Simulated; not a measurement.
**CH5GaMgSe: where a starting geometry ends**

The starting geometry of this gas-phase singlet was optimised with GFN2-xTB.

```yaml
atoms:
  - { symbol: C, position_ang: [-1.1012, -0.1599, 1.0922] }
  - { symbol: Ga, position_ang: [-0.8975, -2.9689, -3.8172] }
  - { symbol: Mg, position_ang: [-1.0299, -1.3093, -0.6388] }
  - { symbol: Se, position_ang: [0.0224, -0.4592, -3.2797] }
  - { symbol: H, position_ang: [-1.8862, 0.5948, 1.0376] }
  - { symbol: H, position_ang: [-1.3051, -0.7708, 1.9710] }
  - { symbol: H, position_ang: [-0.1638, 0.3651, 1.2717] }
  - { symbol: H, position_ang: [-1.4442, -2.9628, -1.3625] }
  - { symbol: H, position_ang: [-0.9074, 0.3791, -3.9764] }
```

Problem. Where would you expect an optimisation with r2SCAN-D4/def2-SVP to take it?

Solution. A new bond forms, giving a structure with H8 bridging Mg3 and Ga2, given below by its coordinates. Distances that change by over a tenth: Ga2–Mg3 (3.59 → 3.16 Å), Mg3–Se4 (2.97 → 2.62 Å). Contacts that close: Ga2–H8 (2.51 → 1.86 Å).

The energy falls by 0.55 eV over 11 steps:

```csv
step,E − E(last) (eV)
1,0.547
2,0.193
3,0.052
4,0.041
5,0.010
7,0.002
8,0.001
9,0.000
10,0.000
11,0.000
```

Final geometry (Å):

```csv
atom,x (Å),y (Å),z (Å)
C,-1.1070,-0.1846,1.0089
Ga,-1.1294,-2.9241,-3.4224
Mg,-0.8518,-1.0810,-0.8670
Se,0.1569,-0.4974,-3.2110
H,-1.9070,0.5782,1.0003
H,-1.3735,-0.9114,1.7962
H,-0.1917,0.3338,1.3467
H,-1.2785,-2.7687,-1.5782
H,-1.0308,0.1634,-3.7757
```

Frequencies at the end are all real (lowest 11 cm⁻¹). Run with an electronic-structure code, 34 s on 2 threads of Arm Neoverse V2, with other jobs on the host.
